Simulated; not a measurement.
Results of a calculation; reference values are marked as such.
Neutral meitnerium inside a hard spherical wall (all orbitals vanish at R), configuration held at [Rn] 5f14 6d7 7s2 and not refilled when levels cross. Code: a radial shooting solver on a logarithmic mesh with Libxc functionals. Model: scalar-relativistic Kohn-Sham, r2SCAN, spin-polarised, spherical densities, finite nucleus; open shells are filled with parallel spins first (spin-orbit coupling, left out, can overturn this in heavy ions); meta-GGA in the generalised Kohn-Sham scheme; Fermi nuclear charge, rms radius 6.02 fm (estimated from 0.836 A^(1/3) + 0.57 fm). Eigenvalues in eV for spin up, with the zero of energy where the potential of the charges vanishes at infinity; a dash marks a level that is unbound or too diffuse for the functional's potential to be trusted. A positive occupied level is held by the wall or, in an anion where self-interaction has pushed it up, behind a barrier. The pressure on the wall is -dE/dV.

| R (bohr) | E (hartree) | kinetic (hartree) | e(6p) | e(5f) | e(7s) | e(6d) | e(7p, empty) | e(7d, empty) | pressure (GPa) |
|---|---|---|---|---|---|---|---|---|---|
| free | -43594.9311 | 56391.793 | -52.619 | -50.933 | -9.046 | -6.989 | - | - | 0 |
| 15 | -43594.9311 | 56391.793 | -52.619 | -50.933 | -9.046 | -6.989 | -0.803 | - | < 0.0001 |
| 10 | -43594.9310 | 56391.794 | -52.612 | -50.926 | -9.041 | -6.983 | -0.692 | 3.550 | 0.00237 |
| 7 | -43594.9257 | 56391.849 | -52.373 | -50.682 | -8.852 | -6.771 | 0.105 | 7.685 | 0.380 |
| 6 | -43594.9075 | 56391.999 | -51.862 | -50.152 | -8.423 | -6.322 | 1.231 | 11.267 | 2.27 |
| 5 | -43594.8259 | 56392.554 | -50.387 | -48.584 | -7.040 | -5.008 | 4.161 | 18.379 | 14.9 |
| 3.5 | -43593.8068 | 56397.748 | -42.177 | -39.318 | 3.763 | 3.231 | 23.076 | 51.930 | 361 |
| 3 | -43592.2295 | 56404.898 | -35.143 | -31.010 | 16.669 | 11.550 | 43.604 | 82.289 | 1280 |

Run times: 8 timed runs behind this took 0.24 to 0.26 s of wall time each (median 0.24 s), on one thread (processor not recorded).
